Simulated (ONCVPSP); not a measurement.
# Pseudopotential generation for As (Z = 33): ONCV, PBE, scalar-relativistic.

ONCVPSP 4.0.1 input, shortened (lines: element, Z, core and valence counts, functional; n l f; lmax; l rc ep ncon nbas qcut; lloc lpopt rc5 dvloc0; l nproj debl; icmod fcfact rcfact), PBE, scalar-relativistic:

```
  As 33.00    5    3        4      upf
    1    0    2.00
    2    0    2.00
    2    1    6.00
    3    0    2.00
    3    1    6.00
    3    2   10.00
    4    0    1.50
    4    1    3.50
    2
    0    1.25    0.00    4    7    5.40
    1    1.50    0.00    4    7    6.40
    2    0.70    0.00    5    9   24.40
    4    5    0.45    1.00
    0    2    2.70
    1    2    0.30
    2    3    0.50
    3    5.00    1.00
```

All-electron outer shells of the reference configuration (PBE, scalar-relativistic, ld1.x):

| shell | level (eV) | outermost node (bohr) | outermost maximum (bohr) |
| --- | --- | --- | --- |
| 3s | -191.17 | 0.25 | 0.52 |
| 3p | -134.54 | 0.22 | 0.52 |
| 3d | -41.48 | – | 0.47 |
| 4s | -14.94 | 0.73 | 1.61 |
| 4p | -5.52 | 0.78 | 1.97 |

Question: Does this generation succeed?

Answer: No. ONCVPSP 4.0.1 stopped with "optimize: ERROR ps0norm > uunorm, code will stop": the continuity conditions at rc already need more norm inside rc than the all-electron wave has, so norm conservation cannot be met. It happened in the s channel.

Time and hardware: the ONCVPSP run behind this lasted 0.22 s of wall time on one thread (processor not recorded).
